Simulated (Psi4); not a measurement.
Someone meant to run PBE/6-31G (Psi4 1.11) on H9Si4 (SMILES [SiH3][SiH][SiH2][SiH3]), doublet, at a GFN2-xTB geometry.

Psi4 was given this input:
```
memory 2 GB

molecule {
0 2
Si    2.10288089    1.55719553   -0.11006786
Si    1.30728363   -0.58975912   -0.25081520
Si   -0.80060273   -1.31732844    0.33452500
Si   -2.50338092    0.19889281   -0.03058452
H     3.29785080    1.73855812   -0.94212433
H     2.47307820    2.06553323    1.21946439
H     1.07494532    2.47420315   -0.61499304
H     2.34335668   -1.53978860    0.21473441
H    -1.07562296   -2.54906831   -0.43306047
H    -0.89654999   -1.79639903    1.73096861
H    -2.89865346    0.06208379    0.10298133
H    -2.24713462    1.46425884    0.66136842
H    -2.63549988    0.51382883   -1.45379673
}

set {
  basis 6-31g
  reference uks
}

energy('pbe')
print_variables()
```

The log (banner, timings and long lists left out):

```
   => Loading Basis Set <=

    Name: 6-31G
    Role: ORBITAL
    Keyword: BASIS

         ---------------------------------------------------------
                                   SCF
               by Justin Turney, Rob Parrish, Andy Simmonett
                          and Daniel G. A. Smith
                              UKS Reference
         ---------------------------------------------------------

  ==> Geometry <==

    Molecular point group: c1
    Full point group: C1

    Geometry (in Angstrom), charge = 0, multiplicity = 2:

       Center              X                  Y                   Z               Mass
    ------------   -----------------  -----------------  -----------------  -----------------
         SI           2.083026315096     1.571844823198    -0.100944422665    27.976926534650
         SI           1.287429055096    -0.575109826802    -0.241691762665    27.976926534650
         SI          -0.820457304904    -1.302679146802     0.343648437335    27.976926534650
         SI          -2.523235494904     0.213542103198    -0.021461082665    27.976926534650
         H            3.277996225096     1.753207413198    -0.933000892665     1.007825032230
         H            2.453223625096     2.080182523198     1.228587827335     1.007825032230
         H            1.055090745096     2.488852443198    -0.605869602665     1.007825032230
         H            2.323502105096    -1.525139306802     0.223857847335     1.007825032230
         H           -1.095477534904    -2.534419016802    -0.423937032665     1.007825032230
         H           -0.916404564904    -1.781749736802     1.740092047335     1.007825032230
         H           -2.918508034904     0.076733083198     0.112104767335     1.007825032230
         H           -2.266989194904     1.478908133198     0.670491857335     1.007825032230
         H           -2.655354454904     0.528478123198    -1.444673292665     1.007825032230

  Running in c1 symmetry.

  Rotational constants: A =      0.12367  B =      0.03699  C =      0.02965 [cm^-1]
  Rotational constants: A =   3707.48267  B =   1108.80037  C =    888.98713 [MHz]
  Nuclear repulsion =  322.853855974034786

  Charge       = 0
  Multiplicity = 2
  Electrons    = 65
  Nalpha       = 33
  Nbeta        = 32

  ==> Algorithm <==

  SCF Algorithm Type is DF.
  DIIS enabled.
  MOM disabled.
  Fractional occupation disabled.
  Guess Type is SAD.
  Energy threshold   = 1.00e-06
  Density threshold  = 1.00e-06
[...]
      Ntotal   =   65.0000045207 ; deviation = 4.521e-06

   @Spin Contamination Metric:   2.722279055E-03
   @S^2 Expected:                7.500000000E-01
   @S^2 Observed:                7.527222791E-01
   @S   Expected:                5.000000000E-01
   @S   Observed:                5.000000000E-01

    Orbital Energies [Eh]
    ---------------------

    Alpha Occupied:

[...]
    Alpha Virtual:

[...]
      70A      1.355104

    Beta Occupied:

[...]
    Beta Virtual:

[...]
    Final Occupation by Irrep:
              A
    DOCC [    32 ]
    SOCC [     1 ]
    NA   [    33 ]
    NB   [    32 ]

  @DF-UKS Final Energy: -1159.57035412721575

   => Energetics <=

    Nuclear Repulsion Energy =            322.8538559740347864
    One-Electron Energy =               -2243.3503991130864961
    Two-Electron Energy =                 847.5143550382722424
    DFT Exchange-Correlation Energy =     -86.5881660264363688
    Empirical Dispersion Energy =           0.0000000000000000
    VV10 Nonlocal Energy =                  0.0000000000000000
    Total Energy =                      -1159.5703541272157509

  UHF NO Occupations:
  HONO-2 :   31  A 1.9996697
  HONO-1 :   32  A 1.9993895
  HONO-0 :   33  A 1.0000000
  LUNO+0 :   34  A 0.0006105
  LUNO+1 :   35  A 0.0003303
  LUNO+2 :   36  A 0.0002918
  LUNO+3 :   37  A 0.0000933

Computation Completed

Properties will be evaluated at   0.000000,   0.000000,   0.000000 [a0]

Properties computed using the SCF density matrix

 Multipole Moments:

 ------------------------------------------------------------------------------------
     Multipole            Electronic (a.u.)      Nuclear  (a.u.)        Total (a.u.)
 ------------------------------------------------------------------------------------

 L = 1.  Multiply by 2.5417464519 to convert [e a0] to [Debye]
 Dipole X            :          0.5646932           -0.6958824           -0.1311892
 Dipole Y            :         -2.4005794            2.4026450            0.0020656
 Dipole Z            :         -0.4410070            0.5317120            0.0907051
 Magnitude           :                                                    0.1595064

 ------------------------------------------------------------------------------------

  Variable Map:
  ----------------------------------------------------------------------------
[...]
  Array Variable Map:
  ----------------------------------------------------------------------------
[...]
[...]
```

Task: Why isn't this the intended calculation, and what should change?

Result: Atom 11 was placed far too close to atom 4. The run ends without an error, but with the wrong result: -1159.57035 Eh against -1162.53722 Eh for the correct input (2.97 Eh). Signs: nuclear repulsion 322.85 Eh in place of 309.60 Eh. Mend: move it back to a bonding distance.
```diff
-H    -2.89865346    0.06208379    0.10298133
+H    -3.82095604   -0.25713727    0.41463498
```
